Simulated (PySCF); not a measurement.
# Static response to an electric field

Compound: Co(CCH)(CO)4, C₆HCoO₄ (singlet state).
Structure used (PBE0-D3(BJ)/def2-SVP), in Å, numbered top down from 1:
```xyz
12
C6HCoO4 angstrom
Co     0.0180   -0.0034   -0.5143
C      0.0237   -0.0195    1.3745
C      0.0179   -0.0332    2.5928
H      0.0155   -0.0450    3.6674
C      0.0113    0.0044   -2.2980
O      0.0066    0.0077   -3.4343
C      1.8093    0.0123   -0.3273
O      2.9301    0.0247   -0.1381
C     -0.8950    1.5341   -0.3064
O     -1.4741    2.4913   -0.1073
C     -0.8856   -1.5477   -0.3238
O     -1.4622   -2.5085   -0.1342
```

Level: B3LYP/def2-SVPD (PySCF), static field, nuclei fixed, core orbitals frozen in the response. The polarisability tensor in these axes (au):

```
x    99.08   0.20  -0.09
y     0.20  97.95  -0.26
z    -0.09  -0.26 127.46
```

Problem. Diagonalise the tensor; give its mean and Δα, where Δα² is half the sum of the squared differences of the eigenvalues.

Solution. Principal values 97.91, 99.11 and 127.47 au; mean 108.16 au = 16.03 Å³ = 17.83 × 10⁻⁴⁰ C²·m²/J; Δα = 28.97 au (27 % of the mean).

Problem. What is the dipole moment, and where does it point?

Solution. (-0.01, 0.01, -1.43) D, 1.43 D in size, pointing from the negative to the positive side. Measured along this direction, the outermost atoms are H4 at the negative end and O6 at the positive end.

Problem. Give the eigenvalues of the traceless quadrupole moment Θ = ½Σq(3rr − r²1), origin at the centre of nuclear charge.

Solution. -2.46, -2.25, 4.71 D·Å. The values depend on the origin, since the dipole doesn't vanish. The electronic extent ⟨r²⟩ about the same centre is 1755 bohr², a root-mean-square distance of 2.26 Å for the 96 electrons.

Problem. Directions of the eigenvectors, and the extent of the frame along each?

Solution. Largest value along (0.00, -0.01, 1.00), where the nuclei span 7.10 Å; middle along (0.99, 0.17, 0.00), 4.76 Å; least along (-0.17, 0.99, 0.01), 4.93 Å. The strongest response lies along the longest span, while the other two are in reverse order.

Problem. What depolarisation ratio follows for Rayleigh scattering of linearly polarised light, taking the static tensor?

Solution. ρ = 3Δα²/(45ᾱ² + 4Δα²) = 2518.6/(526464 + 3358.1) = 0.00475.

Problem. How large is μ²/3kT at 350 K beside α?

Solution. In Gaussian units μ²/3kT = 14.20 Å³ against 16.03 Å³, a ratio of 0.89; the Debye molar polarisation (4π/3)N_A(α + μ²/3kT) is 76.3 cm³/mol, leaving out the vibrational part.

Isolated species at its PBE0-D3(BJ)/def2-SVP geometry, gas phase.

The run behind these numbers computed excited states as well. Hardware: Intel Xeon 6975P-C, one thread, no GPU (shared host). Cost: 85 s (grids of density and orbitals included), 1.2 GiB resident at most.
